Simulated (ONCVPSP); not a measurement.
**Building the ONCV potential for Pu (Z = 94) (LDA (Perdew-Zunger), scalar-relativistic).**

ONCVPSP 4.0.1 was run on this input:

```
# ATOM AND REFERENCE CONFIGURATION
# atsym  z   nc   nv     iexc    psfile
  Pu 94.00   14    4        3      upf
#
#   n    l    f
    1    0    2.00
    2    0    2.00
    2    1    6.00
    3    0    2.00
    3    1    6.00
    3    2   10.00
    4    0    2.00
    4    1    6.00
    4    2   10.00
    4    3   14.00
    5    0    2.00
    5    1    6.00
    5    2   10.00
    6    0    2.00
    5    3    6.00
    6    1    6.00
    7    0    1.00
    7    1    1.00
#
# PSEUDOPOTENTIAL AND OPTIMIZATION
# lmax
    3
#
#   l,   rc,      ep,       ncon, nbas, qcut
    0    3.45    0.00    5   10    1.90
    1    2.80    0.00    4    8    6.20
    2    3.30    0.38    5    9    3.50
    3    1.45    0.00    4    8   11.50
#
# LOCAL POTENTIAL
# lloc, lpopt,  rc(5),   dvloc0
    4    5    1.10    4.00
#
# VANDERBILT-KLEINMAN-BYLANDER PROJECTORs
# l, nproj, debl
    0    3    1.20
    1    2    2.10
    2    1    3.50
    3    2    1.90
#
# MODEL CORE CHARGE
# icmod, fcfact, rcfact
    1    0.35    0.00
#
# LOG DERIVATIVE ANALYSIS
# epsh1, epsh2, depsh
   -2.00    5.00    0.02
#
# OUTPUT GRID
# rlmax, drl
    6.00    0.01
#
# TEST CONFIGURATIONS
# ncnf
    4
# nvcnf
#   n    l    f
    4
    5    3    6.00
    6    1    6.00
    7    0    2.00
    7    1    0.00
#
    4
    5    3    6.00
    6    1    6.00
    7    0    1.00
    7    1    0.00
#
    4
    5    3    6.00
    6    1    6.00
    7    0    0.00
    7    1    0.00
#
    5
    5    3    5.00
    6    1    6.00
    7    0    2.00
    7    1    0.00
    6    2    1.00
#
```

Command:

```bash
oncvpsp.x < Pu.dat > Pu.out
```

Resulting log (shortened: citation, most of the input echo, consistency checks and plot data are left out):

```
ONCVPSP  (Optimized Norm-Conservinng Vanderbilt PSeudopotential)
scalar-relativistic version 4.0.1

#   n    l    f        energy (Ha)
    1    0    2.00    -4.4952402E+03
    2    0    2.00    -8.4748061E+02
    2    1    6.00    -6.9829225E+02
    3    0    2.00    -2.1544080E+02
    3    1    6.00    -1.7428096E+02
    3    2   10.00    -1.3986836E+02
    4    0    2.00    -5.5552980E+01
    4    1    6.00    -4.2127866E+01
    4    2   10.00    -2.9072917E+01
    4    3   14.00    -1.5373076E+01
    5    0    2.00    -1.2458408E+01
    5    1    6.00    -8.2493836E+00
    5    2   10.00    -3.9510341E+00
    6    0    2.00    -1.8674215E+00
    5    3    6.00    -1.3382358E-01
    6    1    6.00    -8.8542928E-01
    7    0    1.00    -1.8448230E-01
    7    1    1.00    -6.4414404E-02

Reference configufation results
  iterations    33
  all-electron total energy (Ha)   -2.95563469D+04

Begin loop to  construct optimized pseudo wave functions
and semi-local pseudopoentials for all angular momenta

   Wellstate for l =  0  n =  9
     eigenvalue =   1.0155
     asymptotic potential =   1.5155
     half-point radius =  6.4311

   Wellstate for l =  0  n = 10
     eigenvalue =   2.2155
     asymptotic potential =   2.7155
     half-point radius =  5.9216

Calculating optimized projector #   1

 for l=   0

    Fraction of norm inside rc  0.396330
    Optimizing pswf for qcut=   1.90 a_B^-1,  ecut=   1.80 Ha
    Residual kinetic energy error=  1.25D-03 Ha

    Energy error per electron        Cutoff
         Ha          eV             Ha
         0.01000     0.27211        1.15
         0.00100     0.02721        1.90
         0.00010     0.00272        8.14
         0.00001     0.00027       21.82

Calculating optimized projector #   2

 for l=   0

    Fraction of norm inside rc  0.172301
    Optimizing pswf for qcut=   1.90 a_B^-1,  ecut=   1.80 Ha
    Residual kinetic energy error=  8.74D-02 Ha

    Energy error per electron        Cutoff
         Ha          eV             Ha
         0.01000     0.27211        3.16
         0.00100     0.02721        8.05
         0.00010     0.00272       17.62
         0.00001     0.00027       25.06

Calculating optimized projector #   3

 for l=   0

    Fraction of norm inside rc  0.199430
    Optimizing pswf for qcut=   1.90 a_B^-1,  ecut=   1.80 Ha
    Residual kinetic energy error=  3.68D-01 Ha

    Energy error per electron        Cutoff
         Ha          eV             Ha
         0.01000     0.27211        9.58
         0.00100     0.02721       34.46
         0.00010     0.00272       39.37
         0.00001     0.00027       43.43

Calculating optimized projector #   1

 for l=   1

    Fraction of norm inside rc  0.940287
    Optimizing pswf for qcut=   6.19 a_B^-1,  ecut=  19.18 Ha
    Residual kinetic energy error=  5.98D-09 Ha

    Energy error per electron        Cutoff
         Ha          eV             Ha
         0.01000     0.27211        3.77
         0.00100     0.02721        6.66
         0.00010     0.00272       10.95
         0.00001     0.00027       13.25

Calculating optimized projector #   2

 for l=   1

    Fraction of norm inside rc  0.038391
    Optimizing pswf for qcut=   6.19 a_B^-1,  ecut=  19.18 Ha
    Residual kinetic energy error=  9.52D-10 Ha

    Energy error per electron        Cutoff
         Ha          eV             Ha
         0.01000     0.27211        2.53
         0.00100     0.02721        4.01
         0.00010     0.00272        9.23
         0.00001     0.00027       12.47

WARNING wellstate: localized bound state found for n= 6 l= 2
WARNING this state with energy -0.09739762
WARNING will be used for the first projector

Calculating optimized projector #   1

 for l=   2

    Fraction of norm inside rc  0.573248
    Optimizing pswf for qcut=   3.50 a_B^-1,  ecut=   6.11 Ha
    Residual kinetic energy error=  5.29D-05 Ha

    Energy error per electron        Cutoff
         Ha          eV             Ha
         0.01000     0.27211        3.38
         0.00100     0.02721        4.69
         0.00010     0.00272        5.79
         0.00001     0.00027       11.77

   Wellstate for l =  3  n =  6
     eigenvalue =   1.7662
     asymptotic potential =   2.2662
     half-point radius =  2.5761

Calculating optimized projector #   1

 for l=   3

    Fraction of norm inside rc  0.625044
    Optimizing pswf for qcut=  11.50 a_B^-1,  ecut=  66.14 Ha
    Residual kinetic energy error=  2.71D-06 Ha

    Energy error per electron        Cutoff
         Ha          eV             Ha
         0.01000     0.27211       42.44
         0.00100     0.02721       50.88
         0.00010     0.00272       57.50
         0.00001     0.00027       62.91

Calculating optimized projector #   2

 for l=   3

    Fraction of norm inside rc  0.166197
    Optimizing pswf for qcut=  11.50 a_B^-1,  ecut=  66.14 Ha
    Residual kinetic energy error=  6.23D-06 Ha

    Energy error per electron        Cutoff
         Ha          eV             Ha
         0.01000     0.27211       43.06
         0.00100     0.02721       52.20
         0.00010     0.00272       59.30
         0.00001     0.00027       64.95

Construct Vanderbilt / Kleinmman-Bylander projectors

B matrix Hermiticity error, ll=   0
   1   2   -5.2242E-05
   1   3    8.6118E-05
   2   3    6.5887E-05

  Orthonormal projector coefficients  1.5003E+01  2.6945E+00  4.3402E-01

B matrix Hermiticity error, ll=   1
   1   2    4.1707E-05

  Orthonormal projector coefficients  8.7252E+00  6.7216E-01

B matrix Hermiticity error, ll=   3
   1   2    4.6453E-04

  Orthonormal projector coefficients -3.9376E+00 -1.1445E+00

Model core correction analysis
  based on d2Exc/dn_idn_j

d2excae - all-electron derivatives

   -1.361855D-02   -1.169759D-02   -2.563549D-03   -6.944592D-04
   -1.169688D-02   -1.780636D-02   -3.789002D-03   -8.997850D-04
   -2.563198D-03   -3.788582D-03   -7.897418D-03   -1.797919D-03
   -6.944303D-04   -8.997723D-04   -1.798629D-03   -4.882796D-04

d2excps - pseudofunction derivatives with no core correction

   -2.979323D-02   -1.960938D-02   -2.583023D-03   -1.138917D-03
   -1.960984D-02   -2.152911D-02   -4.541022D-03   -1.088957D-03
   -2.582630D-03   -4.540564D-03   -8.226032D-03   -1.818846D-03
   -1.138922D-03   -1.088918D-03   -1.819582D-03   -5.029680D-04

rms 2nd derivative error    5.014964E-03

Polynomial model core charge

d2excps - pseudofunction derivatives with core correction

   -1.781329D-02   -1.380532D-02   -2.394634D-03   -8.158721D-04
   -1.380483D-02   -1.714473D-02   -4.256937D-03   -8.857565D-04
   -2.394725D-03   -4.257348D-03   -8.073535D-03   -1.792834D-03
   -8.158516D-04   -8.857466D-04   -1.793520D-03   -4.881124D-04

rms 2nd derivative error    1.310441E-03

Pseudoatom total energy  -52.228499

Diagnostic tests using Vanderbilt-Kleinman-Bylander pseudopotentials
  1 or more projectors used as specified by nproj input data

   l    rcore       rmatch      e in        delta e   norm test  slope test

   0   3.4683507   3.5736573  -0.1844823  -0.0000002   1.0000204   1.0000288
   0   3.4683507   3.5736573   1.0155177   0.0000039   0.9999809   0.9999809
   0   3.4683507   3.5736573   2.2155177   0.0000200   1.0001405   1.0001405

   1   2.8131551   2.8985686  -0.8854293  -0.0000025   1.0000227   1.0000203
   1   2.8131551   2.8985686  -0.0644144   0.0000007   1.0000184   1.0000141

   2   3.3062764   3.4066621  -0.0973976  -0.0000000   1.0000003   1.0000017

   3   1.4568532   1.5010864  -0.1338236   0.0000055   1.0001743   1.0001340
   3   1.4568532   1.5010864   1.7661764  -0.0000209   1.0005305   1.0005305

 Testing for bound ghosts
   n   l    E NL Schr. Eq   E Basis Diag.   E Cutoff

       0                       -7.291253     46.29  WARNING - GHOST(-)
   1   0       -0.184483       -0.183945     46.29

   2   1       -0.885432       -0.885418     38.49
       1                       -0.681308     38.49  WARNING - GHOST(-)
   3   1       -0.064414       -0.035383     38.49

   3   2       -0.097398       -0.096439     31.48

   4   3       -0.133818       -0.127349    183.02

 Testing for highly-localized positive-energy ghosts
       l    <radius>/rc     E Basis Diag.   E Cutoff

       0        0.297723        1.073940     46.29  WARNING - GHOST(+)

       2        0.562820        0.565377     31.48  WARNING - GHOST(+)

Test configuration 0

   n   l     f        eae           eps        diff
   1   0  2.0000-4495.24017237
   2   0  2.0000 -847.48061235
   2   1  6.0000 -698.29225299
   3   0  2.0000 -215.44079955
   3   1  6.0000 -174.28096230
   3   2 10.0000 -139.86835700
   4   0  2.0000  -55.55297963
   4   1  6.0000  -42.12786634
   4   2 10.0000  -29.07291688
   4   3 14.0000  -15.37307612
   5   0  2.0000  -12.45840758
   5   1  6.0000   -8.24938359
   5   2 10.0000   -3.95103411
   6   0  2.0000   -1.86742149
   5   3  6.0000   -0.13382358   -0.13381805    5.53D-06
   6   1  6.0000   -0.88542928   -0.88543178   -2.49D-06
   7   0  1.0000   -0.18448230   -0.18448254   -2.38D-07
   7   1  1.0000   -0.06441440   -0.06441375    6.53D-07

    Total energies and differences
      AE_ref= -2.95563469D+04  AE_tst= -2.95563469D+04  dif=  0.00D+00
      PS_ref= -5.22284993D+01  PS_tst= -5.22284993D+01  dif=  8.81D-13
      PSP excitation error= -8.81D-13

Test configuration 1

   n   l     f        eae           eps        diff
   1   0  2.0000-4495.18448654
   2   0  2.0000 -847.42553794
   2   1  6.0000 -698.23717452
   3   0  2.0000 -215.38627716
   3   1  6.0000 -174.22644262
   3   2 10.0000 -139.81381193
   4   0  2.0000  -55.49829768
   4   1  6.0000  -42.07316342
   4   2 10.0000  -29.01821491
   4   3 14.0000  -15.31844205
   5   0  2.0000  -12.40360734
   5   1  6.0000   -8.19443087
   5   2 10.0000   -3.89573078
   6   0  2.0000   -1.80995899
   5   3  6.0000   -0.07807895   -0.08021434   -2.14D-03
   6   1  6.0000   -0.82820058   -0.82938824   -1.19D-03
   7   0  2.0000   -0.14856593   -0.14825754    3.08D-04

    Total energies and differences
      AE_ref= -2.95563469D+04  AE_tst= -2.95564619D+04  dif= -1.15D-01
      PS_ref= -5.22284993D+01  PS_tst= -5.23433432D+01  dif= -1.15D-01
      PSP excitation error= -1.16D-04

Test configuration 2

   n   l     f        eae           eps        diff
   1   0  2.0000-4495.41311581
   2   0  2.0000 -847.65307031
   2   1  6.0000 -698.46475050
   3   0  2.0000 -215.61279091
   3   1  6.0000 -174.45295530
   3   2 10.0000 -140.04036535
   4   0  2.0000  -55.72498565
   4   1  6.0000  -42.29988087
   4   2 10.0000  -29.24492719
   4   3 14.0000  -15.54504270
   5   0  2.0000  -12.63041347
   5   1  6.0000   -8.42147276
   5   2 10.0000   -4.12331553
   6   0  2.0000   -2.04071602
   5   3  6.0000   -0.30639497   -0.30682005   -4.25D-04
   6   1  6.0000   -1.05893149   -1.05899812   -6.66D-05
   7   0  1.0000   -0.33903992   -0.33901740    2.25D-05

    Total energies and differences
      AE_ref= -2.95563469D+04  AE_tst= -2.95562202D+04  dif=  1.27D-01
      PS_ref= -5.22284993D+01  PS_tst= -5.21016511D+01  dif=  1.27D-01
      PSP excitation error= -9.06D-05

Test configuration 3

   n   l     f        eae           eps        diff
   1   0  2.0000-4495.67662841
   2   0  2.0000 -847.91500984
   2   1  6.0000 -698.72674076
   3   0  2.0000 -215.87332737
   3   1  6.0000 -174.71348737
   3   2 10.0000 -140.30095384
   4   0  2.0000  -55.98572092
   4   1  6.0000  -42.56064724
   4   2 10.0000  -29.50568083
   4   3 14.0000  -15.80564531
   5   0  2.0000  -12.89116191
   5   1  6.0000   -8.68248204
   5   2 10.0000   -4.38493771
   6   0  2.0000   -2.30558793
   5   3  6.0000   -0.56774526   -0.56516448    2.58D-03
   6   1  6.0000   -1.32213470   -1.32054544    1.59D-03

    Total energies and differences
      AE_ref= -2.95563469D+04  AE_tst= -2.95557798D+04  dif=  5.67D-01
      PS_ref= -5.22284993D+01  PS_tst= -5.16606370D+01  dif=  5.68D-01
      PSP excitation error= -7.52D-04

Test configuration 4

   n   l     f        eae           eps        diff
   1   0  2.0000-4495.33530079
   2   0  2.0000 -847.58367271
   2   1  6.0000 -698.39477747
   3   0  2.0000 -215.55428900
   3   1  6.0000 -174.39444897
   3   2 10.0000 -139.98124409
   4   0  2.0000  -55.66491223
   4   1  6.0000  -42.23944915
   4   2 10.0000  -29.18445882
   4   3 14.0000  -15.48573818
   5   0  2.0000  -12.56784830
   5   1  6.0000   -8.35577641
   5   2 10.0000   -4.05016621
   6   0  2.0000   -1.91937839
   5   3  5.0000   -0.19420920   -0.19688439   -2.68D-03
   6   1  6.0000   -0.91225265   -0.91895800   -6.71D-03
   7   0  2.0000   -0.16737818   -0.16532700    2.05D-03
   6   2  1.0000   -0.08634749   -0.08758485   -1.24D-03

    Total energies and differences
      AE_ref= -2.95563469D+04  AE_tst= -2.95563958D+04  dif= -4.89D-02
      PS_ref= -5.22284993D+01  PS_tst= -5.22764110D+01  dif= -4.79D-02
      PSP excitation error= -9.79D-04
```

Note: ghosts flagged at negative energy: s at -198.4 eV, p at -18.5 eV; GHOST(+) flagged for d at 15.4 eV, s at 29.2 eV. A true bound ghost makes a file unfit for plane-wave use.

The run took about 14 s on one core of a shared server CPU.
